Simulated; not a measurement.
Molecular dynamics of CH$_{3}$OSb

input.yaml

```yaml
crystal:
  periodic: [false, false, false]
  atoms:
    - { symbol: C, position_ang: [0.885361, 0.581822, -3.10883] }
    - { symbol: O, position_ang: [0.181055, -0.059, -3.680783] }
    - { symbol: Sb, position_ang: [-0.766855, -0.4522, 1.357426] }
    - { symbol: H, position_ang: [-0.667872, -0.396431, -0.337892] }
    - { symbol: H, position_ang: [0.678676, -1.26587, 1.61202] }
    - { symbol: H, position_ang: [-0.029045, 1.14171, 1.427041] }
basis:
  gaussian: { orbitals: def2-SVP }
hamiltonian:
  xc: hf
md:
  timestep: 0.5
  n_steps: 150
  ensemble: nvt_langevin
  temperature: 300.0
  initial_velocities: maxwell_boltzmann
  seed: 48068
  friction: 0.05
scf:
  lower_state_search: "off"
```

Command:

```bash
$ dft run input.yaml --threads 1 --pin off --max-ram 2048MiB --backend cpu --events-out ev --progress --plain --runs-dir out
```

It goes on from the last frame of an earlier run, with new velocities.

Output, in part (one step line in 3, the closing report, with atoms numbered from 0):

```
md step     0: t =     0.00 fs  T =   250.0 K  F+E_penalty+E_count = -9622.34535705 eV  E_kin = 0.193890 eV  (20 SCF iters)
md step     3: t =     1.50 fs  T =   226.5 K  F+E_penalty+E_count = -9622.36613935 eV  E_kin = 0.175692 eV  (24 SCF iters)
md step     6: t =     3.00 fs  T =   203.3 K  F+E_penalty+E_count = -9622.35787254 eV  E_kin = 0.157672 eV  (24 SCF iters)
md step     9: t =     4.50 fs  T =   198.4 K  F+E_penalty+E_count = -9622.32530375 eV  E_kin = 0.153863 eV  (24 SCF iters)
md step    12: t =     6.00 fs  T =   218.4 K  F+E_penalty+E_count = -9622.28148566 eV  E_kin = 0.169414 eV  (24 SCF iters)
md step    15: t =     7.50 fs  T =   205.2 K  F+E_penalty+E_count = -9622.27940747 eV  E_kin = 0.159142 eV  (24 SCF iters)
md step    18: t =     9.00 fs  T =   205.4 K  F+E_penalty+E_count = -9622.31246009 eV  E_kin = 0.159330 eV  (24 SCF iters)
md step    21: t =    10.50 fs  T =   229.1 K  F+E_penalty+E_count = -9622.32469642 eV  E_kin = 0.177691 eV  (24 SCF iters)
md step    24: t =    12.00 fs  T =   252.0 K  F+E_penalty+E_count = -9622.28314449 eV  E_kin = 0.195461 eV  (24 SCF iters)
md step    27: t =    13.50 fs  T =   183.6 K  F+E_penalty+E_count = -9622.24846935 eV  E_kin = 0.142360 eV  (24 SCF iters)
md step    30: t =    15.00 fs  T =   189.8 K  F+E_penalty+E_count = -9622.24775157 eV  E_kin = 0.147198 eV  (24 SCF iters)
md step    33: t =    16.50 fs  T =   191.5 K  F+E_penalty+E_count = -9622.25818147 eV  E_kin = 0.148535 eV  (25 SCF iters)
md step    36: t =    18.00 fs  T =   244.5 K  F+E_penalty+E_count = -9622.29772513 eV  E_kin = 0.189603 eV  (25 SCF iters)
md step    39: t =    19.50 fs  T =   255.9 K  F+E_penalty+E_count = -9622.34390185 eV  E_kin = 0.198498 eV  (24 SCF iters)
md step    42: t =    21.00 fs  T =   325.1 K  F+E_penalty+E_count = -9622.36281722 eV  E_kin = 0.252164 eV  (24 SCF iters)
md step    45: t =    22.50 fs  T =   301.3 K  F+E_penalty+E_count = -9622.33785547 eV  E_kin = 0.233689 eV  (24 SCF iters)
md step    48: t =    24.00 fs  T =   237.3 K  F+E_penalty+E_count = -9622.29159069 eV  E_kin = 0.184003 eV  (24 SCF iters)
md step    51: t =    25.50 fs  T =   209.1 K  F+E_penalty+E_count = -9622.30220361 eV  E_kin = 0.162137 eV  (24 SCF iters)
md step    54: t =    27.00 fs  T =   261.3 K  F+E_penalty+E_count = -9622.33838623 eV  E_kin = 0.202675 eV  (24 SCF iters)
md step    57: t =    28.50 fs  T =   214.8 K  F+E_penalty+E_count = -9622.34891228 eV  E_kin = 0.166570 eV  (24 SCF iters)
md step    60: t =    30.00 fs  T =   192.3 K  F+E_penalty+E_count = -9622.34270237 eV  E_kin = 0.149169 eV  (24 SCF iters)
md step    63: t =    31.50 fs  T =   180.2 K  F+E_penalty+E_count = -9622.31924622 eV  E_kin = 0.139748 eV  (24 SCF iters)
md step    66: t =    33.00 fs  T =   160.5 K  F+E_penalty+E_count = -9622.29886011 eV  E_kin = 0.124443 eV  (16 SCF iters)
md step    69: t =    34.50 fs  T =   261.8 K  F+E_penalty+E_count = -9622.29964054 eV  E_kin = 0.203038 eV  (24 SCF iters)
md step    72: t =    36.00 fs  T =   265.1 K  F+E_penalty+E_count = -9622.32109304 eV  E_kin = 0.205633 eV  (24 SCF iters)
md step    75: t =    37.50 fs  T =   320.2 K  F+E_penalty+E_count = -9622.34745587 eV  E_kin = 0.248347 eV  (24 SCF iters)
md step    78: t =    39.00 fs  T =   362.2 K  F+E_penalty+E_count = -9622.32688242 eV  E_kin = 0.280883 eV  (24 SCF iters)
md step    81: t =    40.50 fs  T =   244.8 K  F+E_penalty+E_count = -9622.28547482 eV  E_kin = 0.189893 eV  (24 SCF iters)
md step    84: t =    42.00 fs  T =   261.6 K  F+E_penalty+E_count = -9622.28907004 eV  E_kin = 0.202855 eV  (24 SCF iters)
md step    87: t =    43.50 fs  T =   206.4 K  F+E_penalty+E_count = -9622.33431136 eV  E_kin = 0.160068 eV  (24 SCF iters)
md step    90: t =    45.00 fs  T =   258.3 K  F+E_penalty+E_count = -9622.36409449 eV  E_kin = 0.200315 eV  (24 SCF iters)
md step    93: t =    46.50 fs  T =   194.8 K  F+E_penalty+E_count = -9622.34800180 eV  E_kin = 0.151092 eV  (25 SCF iters)
md step    96: t =    48.00 fs  T =   202.5 K  F+E_penalty+E_count = -9622.29561408 eV  E_kin = 0.157058 eV  (25 SCF iters)
md step    99: t =    49.50 fs  T =   182.0 K  F+E_penalty+E_count = -9622.27915369 eV  E_kin = 0.141140 eV  (18 SCF iters)
md step   102: t =    51.00 fs  T =   256.0 K  F+E_penalty+E_count = -9622.30713674 eV  E_kin = 0.198548 eV  (19 SCF iters)
md step   105: t =    52.50 fs  T =   225.2 K  F+E_penalty+E_count = -9622.32334234 eV  E_kin = 0.174692 eV  (24 SCF iters)
md step   108: t =    54.00 fs  T =   248.9 K  F+E_penalty+E_count = -9622.34757083 eV  E_kin = 0.193061 eV  (24 SCF iters)
md step   111: t =    55.50 fs  T =   276.9 K  F+E_penalty+E_count = -9622.36156291 eV  E_kin = 0.214728 eV  (24 SCF iters)
md step   114: t =    57.00 fs  T =   310.3 K  F+E_penalty+E_count = -9622.36413851 eV  E_kin = 0.240618 eV  (24 SCF iters)
md step   117: t =    58.50 fs  T =   269.9 K  F+E_penalty+E_count = -9622.36262684 eV  E_kin = 0.209336 eV  (24 SCF iters)
md step   120: t =    60.00 fs  T =   185.9 K  F+E_penalty+E_count = -9622.35547182 eV  E_kin = 0.144160 eV  (25 SCF iters)
md step   123: t =    61.50 fs  T =   231.0 K  F+E_penalty+E_count = -9622.35378714 eV  E_kin = 0.179130 eV  (25 SCF iters)
md step   126: t =    63.00 fs  T =   258.5 K  F+E_penalty+E_count = -9622.34950089 eV  E_kin = 0.200494 eV  (25 SCF iters)
md step   129: t =    64.50 fs  T =   216.4 K  F+E_penalty+E_count = -9622.33880960 eV  E_kin = 0.167841 eV  (24 SCF iters)
md step   132: t =    66.00 fs  T =   196.9 K  F+E_penalty+E_count = -9622.33066763 eV  E_kin = 0.152722 eV  (19 SCF iters)
md step   135: t =    67.50 fs  T =   204.6 K  F+E_penalty+E_count = -9622.32817723 eV  E_kin = 0.158707 eV  (19 SCF iters)
md step   138: t =    69.00 fs  T =   226.6 K  F+E_penalty+E_count = -9622.33144019 eV  E_kin = 0.175722 eV  (24 SCF iters)
md step   141: t =    70.50 fs  T =   225.0 K  F+E_penalty+E_count = -9622.35651648 eV  E_kin = 0.174531 eV  (24 SCF iters)
md step   144: t =    72.00 fs  T =   218.3 K  F+E_penalty+E_count = -9622.37625161 eV  E_kin = 0.169277 eV  (24 SCF iters)
md step   147: t =    73.50 fs  T =   251.3 K  F+E_penalty+E_count = -9622.35852717 eV  E_kin = 0.194915 eV  (24 SCF iters)
md step   150: t =    75.00 fs  T =   217.0 K  F+E_penalty+E_count = -9622.32066029 eV  E_kin = 0.168312 eV  (25 SCF iters)
Total energy: -9622.32066029 eV, -353.6137620225 hartree
Atom 0 at     0.957881     0.650664    -2.964451 Å, force    -1.563245    -0.890331    -1.650892 eV/Å
Atom 1 at     0.232345     0.235316    -3.715223 Å, force     1.573200     0.897290     1.635346 eV/Å
Atom 2 at    -0.799183    -0.489831     1.454480 Å, force     0.631131    -0.302564     1.068255 eV/Å
Atom 3 at    -0.508214    -0.572614    -0.178405 Å, force     0.209657    -0.012913    -0.642142 eV/Å
Atom 4 at     0.201944    -1.862163     1.834911 Å, force    -0.499486     0.292084    -0.206387 eV/Å
Atom 5 at     0.550571     0.517935     1.811475 Å, force    -0.351258     0.016434    -0.204180 eV/Å
Dipole moment:    -0.030203     0.034725     0.009808 e Å
```

All steps were run. The mean temperature of the second half is 20 % below the set value. A run of 0.075 ps of so small a system gives no equilibrium averages.

The same pairs are bonded in the first frame and the last. Pairs count as bonded within 1.25 times the sum of covalent radii (0.12 Å more for H–H).

Last frame:

```xyz
6
Properties=species:S:1:pos:R:3
C 0.958 0.651 -2.965
O 0.232 0.235 -3.715
Sb -0.799 -0.490 1.454
H -0.508 -0.573 -0.178
H 0.202 -1.862 1.835
H 0.551 0.518 1.812
```

The run took 2.6 min on 1 thread of Intel(R) Xeon(R) Platinum 8488C (Sapphire Rapids), with other jobs on the host, peak memory 0.12 GiB.
